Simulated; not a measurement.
The same hydrogenolysis along the group C, Si, Ge, Sn.

Isolated molecules relaxed with PBE0-D4/def2-TZVP; ΔE leaves out vibrations. CCSD(T)/CBS adds triple-zeta CCSD(T) − MP2 to the extrapolated MP2 energy (def2 sets, frozen cores). This one scheme is used for every species. Functionals use def2-TZVPP. def2 core potentials past Kr. For Ge, Sn outer-core shells are correlated without core-valence functions, which leaves a few kJ/mol of doubt a bond. Scalar relativity is left out up to krypton. One conformer a species, not always the lowest.

```tsv
reaction	CCSD/CBS(def2) (kJ/mol)	HF/CBS(def2) (kJ/mol)	B2PLYP (kJ/mol)	PBE0-D4 (kJ/mol)
`OC(O)(O)Cl` + H₂ → `OC(O)O` + HCl	-75	-88	-66	-57
`O[Si](O)(O)Cl` + H₂ → `O[SiH](O)O` + HCl	84	76	84	90
`[OH][Ge]([OH])([OH])[Cl]` + H₂ → `[OH][GeH]([OH])[OH]` + HCl	52	50	55	58
`[OH][Sn]([OH])([OH])[Cl]` + H₂ → `[OH][SnH]([OH])[OH]` + HCl	64	60	64	65
```

(1) Give the CCSD(T)/CBS values in the same order. (Best estimate.)

Largest T1 diagnostic: 0.014, for `[OH][SnH]([OH])[OH]`.

## Answers

(1) Computed: -67, 88, 56, 68 kJ/mol.

Wall times of runs on species here (2 to 8 atoms): PBE0-D4/def2-TZVPP single point (10 runs), 0.05 to 4.1 s each; PBE0-D4/def2-TZVP vibrational analysis (9 runs), 0.15 s to 2.5 min each. They ran on 2 to 4 threads of various AMD EPYC and Arm Neoverse processors (where recorded). Some hosts were shared with other jobs. The program was a development build.
